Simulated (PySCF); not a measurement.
# Electron correlation in At³⁺ (astatine, charge +3)

[Xe] 4f14 5d10 6s2 6p2, high-spin 3P determinant. Calculation: PySCF 2.14, in aug-cc-pVQZ-DK3 (10s9p7d4f2g, 118 functions); scalar relativity by spin-free X2C-1e. Frozen: [Xe] 4f14 5d10; 4 electrons correlated.

| level | correlation energy (mhartree) |
| --- | --- |
| CCSD | -51.99 |
| (T) | -0.84 |
| CCSD(T) | -52.83 |

Diagnostics: T1 = 0.0042, D1 = 0.0105, largest double amplitude 0.068.

Task: Is a single reference adequate?

Result: Yes, within this model without spin-orbit coupling: T1 lies below 0.03 and no double amplitude reaches 0.07.

Spin-orbit coupling is strong in this species, so the high-spin LS determinant is a model state.
